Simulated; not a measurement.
Results of a calculation; reference values are marked as such.
Numerical settings for neutral neptunium, [Rn] 5f4 6d1 7s2. Level of theory: scalar-relativistic Kohn-Sham, r2SCAN, spin-unpolarised, spherical densities, finite nucleus; meta-GGA in the generalised Kohn-Sham scheme; Fermi nuclear charge, rms radius 5.7436 fm (a radial shooting solver on a logarithmic mesh with Libxc functionals). The defaults (mesh step 0.008 in ln r, mesh end at 40 bohr or more with all orbitals vanishing there, Anderson mixing 0.5 over 9 steps, residual threshold near 1e-9 with the energy settled to 1e-9 hartree or 1e-11 of itself, here a cap of 83 iterations) give E = -28751.666 hartree and 6d at -2.177 eV in 11 iterations. Run on one thread of a shared host, so times are rough (Arm Neoverse V1): 0.17 s of CPU time, 0.17 s wall, 11 iterations on 2440 mesh points. Changes against that run (0 stands for a change within the tolerance of the run):

setting                     iterations  converged  E (mhartree)  e(6d) (meV)  CPU (s)
mesh step in ln r 0.2                4         no      diverged            -     0.01
mesh step in ln r 0.003             12        yes      -0.00125      +0.0475     0.46
mesh step in ln r 0.05              11        yes         -8.57      -0.0219     0.04
residual threshold 0.1              10        yes             0      -0.0588     0.16
residual threshold 0.01             10        yes             0      -0.0588     0.16
mixing 1                            11        yes             0      -0.0229     0.18
linear mixing, mixing 0.05          83         no         +23.2        -21.2        1
linear mixing, mixing 0.8           83         no      +4.8e+03    -4.77e+04      1.9
mixing history 2                    15        yes      -0.00167      -0.0118     0.21
iteration cap 8                      8         no      -0.00421        +1.79     0.12

Settings that end as converged yet miss the energy by more than 1 mhartree: mesh step in ln r 0.05 (-0.00857 hartree). A mesh that ends early acts as a hard wall.
